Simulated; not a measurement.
Reactions of `B[SiH2]CS[SiH3]`.

Isolated molecules relaxed with PBE0-D4/def2-TZVP; ΔE leaves out vibrations. CBS: MP2 limit from def2 TZ/QZ plus the TZ coupled-cluster correction, frozen cores. This one scheme is used for every species. Elements past krypton have def2 core potentials. For Ge, Te outer-core shells are correlated without core-valence functions, which leaves a few kJ/mol of doubt a bond. Scalar relativity is left out up to krypton. Each species was taken in one conformer, which may not be the lowest. Close contacts that the SMILES don't draw, and that count in the energies: S···Al 2.52 Å in `[AlH2][SiH2]CS[SiH3]`; S···Al 2.50 Å in `[AlH2][O]CS[SiH3]`.

| reaction | HF/CBS(def2) (kcal/mol) |
| --- | --- |
| `B[SiH2]CS[SiH3]` → `BC([SiH3])S[SiH3]` | -8.5 |
| `B[SiH2]CS[SiH3]` + HCl → `[SiH3]SC[SiH2]Cl` + BH₃ | -31.4 |
| `B[SiH2]CS[SiH3]` → `B[SiH2]CS` + `[SiH2]` | 63.5 |
| `B[SiH2]CS[SiH3]` + `CC(C)[O][AlH2]` → `BOC(C)C` + `[AlH2][SiH2]CS[SiH3]` | -12.2 |
| `B[SiH2]CS[SiH3]` + `N[SiH2][CH2][GeH3]` → `N[SiH2]CS[SiH3]` + `B[SiH2][CH2][GeH3]` | -1.9 |
| `B[SiH2]CS[SiH3]` + `N[SiH2]OBF` → `B[SiH2]OBF` + `N[SiH2]CS[SiH3]` | 2.5 |
| `B[SiH2]CS[SiH3]` + H–F → `B[SiH2]CF` + `[SiH3]S` | 5.4 |
| `B[SiH2]CS[SiH3]` + `[CH3][AlH][TeH]` → `[SiH3][CH2][AlH][TeH]` + `B[SiH2]CS` | 10.1 |
| `B[SiH2]CS[SiH3]` + `O[SiH2][O][AlH2]` → `B[SiH2][SiH2]O` + `[AlH2][O]CS[SiH3]` | 54.9 |
| `B[SiH2]CS[SiH3]` + `CO[SiH](N)F` → `B[SiH2][SiH](N)F` + `COCS[SiH3]` | 46.1 |

(1) Give the CCSD(T)/CBS values in the same order. (Best estimate.)

Largest T1 diagnostic: 0.014, for `B[SiH2][SiH2]O`.

## Answers

(1) Computed: -11.1, -28.1, 69.5, -19.7, -1.2, 3.4, 14.5, 10.2, 45.7, 40.4 kcal/mol.

Wall-clock times of runs on species here (2 to 14 atoms): PBE0-D4/def2-TZVP relaxation (26 runs), 0.65 s to 2.7 min each on 2 to 4 threads, plus one NVIDIA H100 GPU for one of the runs; PBE0-D4/def2-TZVP vibrational analysis (16 runs), 0.9 s to 4.3 min each on 2 to 4 threads. They ran on various AMD EPYC, Arm Neoverse and Intel Xeon processors (where recorded). Some hosts and some GPUs were shared, so the times are rough. The program was a development build.
